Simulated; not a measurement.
Consider the formal exchange of groups at a P–Te bond: `NP[TeH]` + `[F][ZnH]` → `N[PH][Zn][F]` + H₂Te.

Program: an electronic-structure code. Geometries: PBE0-D4/def2-TZVP. ΔE: electronic, gas phase. CBS: MP2 limit from def2 TZ/QZ plus the TZ coupled-cluster correction, frozen cores. Functionals use def2-TZVPP. Elements past krypton have def2 core potentials. For Te outer-core shells are correlated without core-valence functions, which leaves a few kJ/mol of doubt a bond. Scalar relativity is left out up to krypton. One conformer a species, not always the lowest.

| level | ΔE (kJ/mol) |
| --- | --- |
| r2SCAN-D4 | 21.3 |
| B97M-V | 19.1 |
| PBE0-D4 | 20.5 |
| r2SCAN0-D4 | 21.2 |
| BHLYP-D4 | 21.6 |
| RPA@PBE/def2-TZVPP | 22.1 |
| SCS-MP2/def2-TZVPP | 24.5 |
| CCSD(T)/def2-TZVPP | 20.2 |

Question: What does CCSD(T)/CBS give? (Estimate.)

Answer: Computed: +18.9 kJ/mol. The listed levels differ from it by 2.4, 0.2, 1.6, 2.3, 2.7, 3.2, 5.6, 1.3 kJ/mol.

Largest T1 diagnostic among the species: 0.018.

Leaving LDA and LC-ωPBE aside and taking each functional with its dispersion term where it has one, the values, not all of them listed here, spread over 6.1 kJ/mol, from ωB97X-V to revPBE-D4. In def2-TZVPP, CCSD(T) changes the Hartree–Fock value by +4.0 kJ/mol (the triples alone add +2.4 kJ/mol) and MP2 by +10.1 kJ/mol.

Wall times of runs on species here (3 to 7 atoms): revPBE-D4/def2-TZVPP single point (4 runs), 0.3 to 2.9 s each; PBE0-D4/def2-TZVP vibrational analysis (4 runs), 1.5 s to 2.5 min each. They ran on 2 threads of various AMD EPYC and Arm Neoverse processors (where recorded). Some hosts were shared, and the program was a development build.
